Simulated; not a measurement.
A nudged elastic band was laid between two geometries of BH4SSe (7 atoms, charge 1, multiplicity 1).

Computed with RKS PBE-D4/def2-SVP.

* movable images: 5
* climbing image: yes
* spring: 5.0 eV/Å²
* optimiser: quadratic models (default)
* start path: IDPP
* force threshold: 0.03 eV/Å
* iteration limit: 60
* end points: relaxed

Initial state:

```xyz
7
Properties=species:S:1:pos:R:3
B -1.467 0.466 -0.677
Se -0.675 -0.510 0.748
S 1.590 -0.158 0.221
H -2.676 0.395 -0.569
H -0.862 1.055 -1.540
H 2.048 0.204 1.467
H 2.043 -1.451 0.351
```

Final state:

```xyz
7
Properties=species:S:1:pos:R:3
B -1.464 0.478 -0.671
Se -0.679 -0.536 0.731
S 1.585 -0.171 0.214
H -0.848 1.083 -1.514
H -2.673 0.412 -0.571
H 2.034 0.195 1.463
H 2.045 -1.461 0.347
```

Question: Which bonds break or form, and what moves?

Answer: No bond is made or broken. The dihedral H4–B1–Se2–S3 goes from 180 to 0°. The two ends are copies of one structure, up to a mirror image or an exchange of like atoms.

Question: What energy profile does the band end with?

Answer: The run converged. The highest image is number 3 of 0 to 6, 101.0 kJ/mol above the ends, which have the same energy within 2 meV. A vibrational analysis at the climbing image gives one clearly imaginary mode, 537i cm⁻¹: a first-order saddle point. Limits of this set-up: the dipole of an ion depends on the origin.

```csv
image,path coordinate (Å),energy (kJ/mol),dihedral H4–B1–Se2–S3 (°)
0,0.00,0.0,180
1,0.69,18.1,-154
2,1.37,68.5,-123
3,2.06,101.0,-90
4,2.77,67.1,-57
5,3.47,16.5,-26
6,4.18,0.0,0
```

Question: What is the geometry of the highest image?

Answer: 
```xyz
7
Properties=species:S:1:pos:R:3:forces:R:3
B -1.292 0.301 -1.002 0.00 0.01 0.00
Se -0.549 -1.171 0.302 0.01 -0.01 0.01
S 1.257 0.129 0.677 -0.01 0.01 0.01
H -1.992 1.144 -0.498 0.00 0.00 -0.01
H -0.970 0.199 -2.159 0.00 0.00 0.00
H 1.276 0.204 2.055 0.00 -0.01 0.00
H 2.269 -0.805 0.625 0.00 0.00 -0.01
```

Question: What are the harmonic wavenumbers there?

Answer: 537i, 129, 136, 337, 513, 701, 712, 737, 929, 1100, 1138, 2482, 2503, 2574, 2740 cm⁻¹.

Time of the run: 56 s on 1 thread of Intel(R) Xeon(R) 6975P-C (Granite Rapids), on a shared host, peak memory 0.13 GiB.
